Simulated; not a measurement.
Reactions of CH7ClGeO2Si, SMILES `C[O][Ge]([OH])([SiH3])[Cl]`.

Computed with an electronic-structure code on PBE0-D4/def2-TZVP structures; ΔE is electronic, products minus reactants. CCSD(T)/CBS is the MP2 limit (def2-TZVPP, def2-QZVPP) plus CCSD(T) − MP2 in def2-TZVPP, frozen cores. This one scheme is used for every species. Functionals use def2-TZVPP. For Ge outer-core shells are correlated without core-valence functions, which leaves a few kJ/mol of doubt a bond. Scalar relativity is left out up to krypton. Each species was taken in one conformer, which may not be the lowest.

| reaction | PBE0-D4 (kJ/mol) | HF/CBS(def2) (kJ/mol) | MP2/CBS(def2) (kJ/mol) |
| --- | --- | --- | --- |
| `C[O][Ge]([OH])([SiH3])[Cl]` + `CSSC` → `CSS[SiH3]` + `C[O][Ge]([CH3])([OH])[Cl]` | -80 | -91 | -97 |
| `C[O][Ge]([OH])([SiH3])[Cl]` + `F[C]1=[CH][GeH]1[F]` → `F[C]1=[CH][GeH]1[SiH3]` + `C[O][Ge]([OH])([F])[Cl]` | -7 | -11 | -10 |
| `C[O][Ge]([OH])([SiH3])[Cl]` + `CO[SiH2]S` → `CO[SiH2]S[SiH3]` + `C[O][GeH]([OH])[Cl]` | -44 | -53 | -56 |
| `C[O][Ge]([OH])([SiH3])[Cl]` + `C[Si](O)(F)F` → `O[Si](F)(F)[SiH3]` + `C[O][Ge]([CH3])([OH])[Cl]` | 36 | 35 | 36 |
| `C[O][Ge]([OH])([SiH3])[Cl]` + `O[SiH2][SiH](F)Cl` → `O[SiH2][SiH]([SiH3])Cl` + `C[O][Ge]([OH])([F])[Cl]` | 78 | 81 | 90 |
| `C[O][Ge]([OH])([SiH3])[Cl]` + `OBOCF` → `FCOBO[SiH3]` + `C[O][GeH]([OH])[Cl]` | -49 | -96 | -69 |
| `C[O][Ge]([OH])([SiH3])[Cl]` + `[SiH3][CH2][AlH][Cl]` → `C[O][Ge]([OH])([Cl])[Cl]` + `[SiH3][CH2][AlH][SiH3]` | 115 | 118 | 130 |
| `C[O][Ge]([OH])([SiH3])[Cl]` + `N[SiH](N)O` → `N[SiH](N)O[SiH3]` + `C[O][GeH]([OH])[Cl]` | -70 | -117 | -87 |

Give the CCSD(T)/CBS values in the same order. (An estimate is asked.)

Computed: -90, -10, -48, 34, 86, -65, 123, -83 kJ/mol.

Largest T1 diagnostic: 0.014, for `F[C]1=[CH][GeH]1[SiH3]`.

Wall-clock times of runs on species here (7 to 13 atoms): PBE0-D4/def2-TZVPP single point (21 runs), 1.8 to 10 s each on 2 to 4 threads, plus one NVIDIA H100 GPU for 4 of the runs; PBE0-D4/def2-TZVP vibrational analysis (11 runs), 34 s to 9.3 min each on 2 to 4 threads, plus one NVIDIA H100 GPU for 2 of the runs. They ran on various AMD EPYC, Arm Neoverse and Intel Xeon processors (where recorded). Some hosts and some GPUs were shared, and the program was a development build.
